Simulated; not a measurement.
Values are calculated unless marked as measured or tabulated.
All-electron atom: Es37+ in [Kr] 4d10 4f14 5s2 (the NIST ground configuration). Code: a radial shooting solver on a logarithmic mesh with Libxc functionals. Model: Dirac Kohn-Sham, exchange-only PBE, spin-unpolarised, spherical densities, finite nucleus; Fermi nuclear charge, rms radius 5.85 fm (estimated from 0.836 A^(1/3) + 0.57 fm).

Unscreened Slater integrals over Kohn-Sham orbitals (cm^-1). Large and small components are both included.

\begin{tabular}{lr}
integral & value \\ \hline
F0(5s1/2,5s1/2) & 369750 \\
F0(5s1/2,4f7/2) & 441600 \\
G3(5s1/2,4f7/2) & 51474 \\
F0(5s1/2,4f5/2) & 443050 \\
G3(5s1/2,4f5/2) & 50268 \\
F0(5s1/2,4d5/2) & 437280 \\
G2(5s1/2,4d5/2) & 55728 \\
F0(4f7/2,4f7/2) & 661990 \\
F2(4f7/2,4f7/2) & 348530 \\
F4(4f7/2,4f7/2) & 226860 \\
F6(4f7/2,4f7/2) & 165780 \\
F0(4f7/2,4f5/2) & 667120 \\
F2(4f7/2,4f5/2) & 350490 \\
F4(4f7/2,4f5/2) & 227970 \\
G2(4f7/2,4f5/2) & 346290 \\
G4(4f7/2,4f5/2) & 225360 \\
G6(4f7/2,4f5/2) & 164670 \\
F0(4f7/2,4d5/2) & 636060 \\
F2(4f7/2,4d5/2) & 316540 \\
F4(4f7/2,4d5/2) & 205270 \\
G1(4f7/2,4d5/2) & 332510 \\
G3(4f7/2,4d5/2) & 226180 \\
G5(4f7/2,4d5/2) & 165170 \\
F0(4f5/2,4f5/2) & 672410 \\
F2(4f5/2,4f5/2) & 352660 \\
F4(4f5/2,4f5/2) & 229240 \\
F0(4f5/2,4d5/2) & 640470 \\
F2(4f5/2,4d5/2) & 316660 \\
F4(4f5/2,4d5/2) & 204700 \\
G1(4f5/2,4d5/2) & 328430 \\
G3(4f5/2,4d5/2) & 223560 \\
G5(4f5/2,4d5/2) & 163290 \\
F0(4d5/2,4d5/2) & 622660 \\
F2(4d5/2,4d5/2) & 317100 \\
F4(4d5/2,4d5/2) & 214800 \\
\end{tabular}

Time and hardware: the calculation behind this took 0.12 s (wall time) on one thread (processor not recorded).
